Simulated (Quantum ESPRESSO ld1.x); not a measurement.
Results of a calculation; reference values are marked as such.
Orbital eigenvalues (eV) of neutral thorium, [Rn] 6d2 7s2, at several levels of relativity; Dirac values are averaged over j with weights 2j + 1. Spin-unpolarised spherical Kohn-Sham, revPBE, point nucleus, ld1.x of Quantum ESPRESSO 7.5. A level marked "c x" has the speed of light scaled by that factor and shares open shells by 2j + 1; other Dirac levels either fill j = l - 1/2 first or share by 2j + 1.

shell	non-rel.	Dirac, 2j+1 shares	Dirac, low j first	Dirac, c x 2	change of magnitude, last against first (%)
3d	-3370.0	-3338.4	-3338.1	-3364.5	-0.16
4s	-1030.4	-1281.2	-1280.9	-1080.2	+4.84
4p	-907.60	-995.06	-994.76	-926.04	+2.03
4d	-679.25	-664.06	-663.76	-676.21	-0.45
4f	-364.22	-327.63	-327.33	-355.65	-2.35
5s	-225.75	-281.89	-281.59	-236.80	+4.90
5p	-179.23	-193.61	-193.31	-182.19	+1.65
5d	-98.587	-90.350	-90.055	-96.762	-1.85
6s	-36.093	-45.585	-45.321	-37.905	+5.02
6p	-22.926	-23.887	-23.657	-23.089	+0.71
6d	-4.5797	-3.0488	-2.9138	-4.2025	-8.24
7s	-3.5048	-4.3729	-4.2858	-3.6545	+4.27

Cost: 4 timed runs behind this needed 0.72 to 1.1 s of wall time each, on one thread of Intel Xeon at 2.6 GHz. The hosts were shared, so the times are rough.
